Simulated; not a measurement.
Computed with an electronic-structure code on PBE0-D4/def2-TZVP structures; ΔE is electronic, products minus reactants. CBS: MP2 limit from def2 TZ/QZ plus the TZ coupled-cluster correction, frozen cores. This one scheme is used for every species. Functionals use def2-TZVPP. B3LYP here is the variant with VWN-RPA as its local correlation; programs differ in this. Each species was taken in one conformer, which may not be the lowest.

`CO[SiH](C)N` + NH₃ → `CO[SiH](N)N` + CH₄  (ligand exchange at the Si–C bond)

| level | ΔE (kJ/mol) | difference from CCSD(T)/CBS |
| --- | --- | --- |
| PBE-D4 | -67.3 | 6.1 |
| r2SCAN-D4 | -74.3 | -0.9 |
| PBE0-D4 | -69.9 | 3.5 |
| ωB97X-V | -73.2 | 0.2 |
| ωB97M-V | -73.6 | -0.2 |
| B2PLYP | -76.4 | -3.0 |
| PBE | -67.2 | 6.2 |
| r2SCAN | -74.4 | -1.0 |
| PBE0 | -69.9 | 3.5 |
| B3LYP | -75.7 | -2.3 |
| MP2/def2-TZVPP | -75.2 | -1.8 |
| SCS-MP2/def2-TZVPP | -76.4 | -3.0 |
| CCSD/def2-TZVPP | -74.4 | -1.0 |
| CCSD(T)/def2-TZVPP | -73.2 | 0.2 |
| SCS-MP2/def2-QZVPP | -76.6 | -3.2 |
| HF/CBS(def2) | -83.3 | -9.9 |
| CCSD(T)/CBS | -73.4 | 0 |

Largest T1 diagnostic among the species: 0.010.

In def2-TZVPP, CCSD(T) changes the Hartree–Fock value by +9.8 kJ/mol (the triples alone add +1.1 kJ/mol) and MP2 changes it by +7.8 kJ/mol.

CCSD(T)/CBS has its own doubt, a few kJ/mol and more with outer-core shells, so smaller differences from it don't rank the levels.

Wall-clock times of runs on species here (4 to 14 atoms): B97M-V/def2-TZVPP single point (3 runs), 1 to 9 s each on 2 to 4 threads; MP2/def2-QZVPP single point (2 runs), 20 to 29 s each on 2 to 4 threads, plus one NVIDIA H100 GPU for one of the runs. They ran on AMD EPYC 7B13 or AMD EPYC 7R13 (where recorded). Some hosts and some GPUs were shared with other jobs. The program was a development build.
